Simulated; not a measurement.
`[SiH3][O][SnH3]` + `[CH3][Ga]([CH3])[F]` → `[CH3][Ga]([F])[SiH3]` + `C[O][SnH3]`  (redistribution)

Calculated with an electronic-structure code (gas phase, PBE0-D4/def2-TZVP geometries, no zero-point term in ΔE). CCSD(T)/CBS adds triple-zeta CCSD(T) − MP2 to the extrapolated MP2 energy (def2 sets, frozen cores). Functionals use def2-TZVPP. Elements past krypton have def2 core potentials. For Ga, Sn outer-core shells are correlated without core-valence functions, which leaves a few kJ/mol of doubt a bond. Scalar relativity is left out up to krypton.

| level | ΔE (kJ/mol) |
| --- | --- |
| PBE0-D4 | 164.6 |
| r2SCANh-D4 | 177.2 |
| MP2/def2-TZVPP | 198.0 |
| MP2/CBS(def2) | 200.5 |

(1) What does CCSD(T)/CBS give? (An estimate is asked.)

Largest T1 diagnostic among the species: 0.014.

Results:

(1) The program gave: +186.1 kJ/mol. The listed levels differ from it by -21.5, -8.9, 11.9, 14.4 kJ/mol.

From r2SCAN to r2SCAN0 (25 % exact exchange), in def2-TZVPP and without D4, ΔE moves by +5.6 kJ/mol. Leaving LDA and LC-ωPBE aside and taking each functional with its dispersion term where it has one, the values, not all of them listed here, spread over 33.4 kJ/mol, from revPBE-D4 to BHLYP-D4. LDA lies +3.7 kJ/mol from PBE without D4. At CCSD(T), def2-SVP lies −25.1 kJ/mol from the extrapolated value and def2-TZVPP −2.5 kJ/mol.

CCSD(T)/CBS has its own doubt, a few kJ/mol and more with outer-core shells, so smaller differences from it don't rank the levels.

Wall times of runs on species here (9 to 10 atoms): revPBE-D4/def2-TZVPP single point (4 runs), 1.1 to 2.1 s each; BHLYP-D4/def2-TZVPP single point (4 runs), 1.4 to 3.3 s each; r2SCANh-D4/def2-TZVPP single point (4 runs), 2.2 to 5.5 s each; PBE0-D4/def2-TZVP vibrational analysis (4 runs), 67 s to 2.2 min each. They ran on 2 to 4 threads (processor not recorded). The program was a development build.
